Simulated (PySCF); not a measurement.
## Mayer bond orders and bond lengths

Compound: In(THF)H3, C4H11InO.
Z-matrix (Å and degrees, PBE0-D3(BJ)/def2-SVP geometry), rows numbered from 1:
```
In
O   1  2.3768
C   2  1.4251  1  117.23
C   3  1.5325  2  105.61  1   -97.09
C   4  1.5424  3  103.97  2   -18.11
C   2  1.4242  1  118.04  3  -128.80
H   3  1.1042  2  108.43  1   143.10
H   3  1.0984  2  107.88  1    25.86
H   4  1.0986  3  110.99  2   101.01
H   4  1.0992  3  111.03  2  -139.39
H   5  1.0992  4  110.42  3   111.98
H   5  1.0988  4  113.06  3  -127.14
H   6  1.0981  2  107.90  1   -30.10
H   6  1.1051  2  108.57  1  -147.76
H   1  1.7374  2   96.37  3   -63.53
H   1  1.7392  2   94.78  3   174.32
H   1  1.7489  2   93.83  3    55.40
```

Bond orders from the PBE0/pcSseg-1 (def2-TZVP on In) density (PySCF). Geometry: PBE0-D3(BJ)/def2-SVP, one conformer, isolated molecule. Atoms past krypton carry effective core potentials; spin–orbit coupling is left out.

Task: Set the Mayer orders of the bonds between heavy atoms beside their lengths.

Result: 
```json
{"bond": "In1–O2", "length (Å)": "2.377", "Mayer order": "0.210"}
{"bond": "O2–C3", "length (Å)": "1.425", "Mayer order": "0.852"}
{"bond": "O2–C6", "length (Å)": "1.424", "Mayer order": "0.853"}
{"bond": "C3–C4", "length (Å)": "1.532", "Mayer order": "1.039"}
{"bond": "C4–C5", "length (Å)": "1.542", "Mayer order": "1.026"}
{"bond": "C5–C6", "length (Å)": "1.525", "Mayer order": "1.041"}
```

Task: And the bonds to hydrogen?

Result: H–In: 0.92 to 0.93 (3 bonds); C–H: 0.94 to 0.95 (8 bonds).

Task: Sum the orders of all bonds at each heavy atom with more than one neighbour.

Result: In1 2.989, O2 1.915, C3 3.784, C4 3.963, C5 3.960, C6 3.787. Orders between atoms that aren't bonded are not in these sums.

For a closed shell the Mayer order of atoms A and B is Σ (PS)μν (PS)νμ over the basis functions μ on A and ν on B, with P the density and S the overlap matrix.

Run time: the PBE0/pcSseg-1 In:def2-TZVP NMR shielding run behind this (17 atoms in its input) needed 33 s of wall time on one thread of Arm Neoverse V1, with a peak memory of 1.3 GiB. The host was shared with other jobs, which can slow a run.
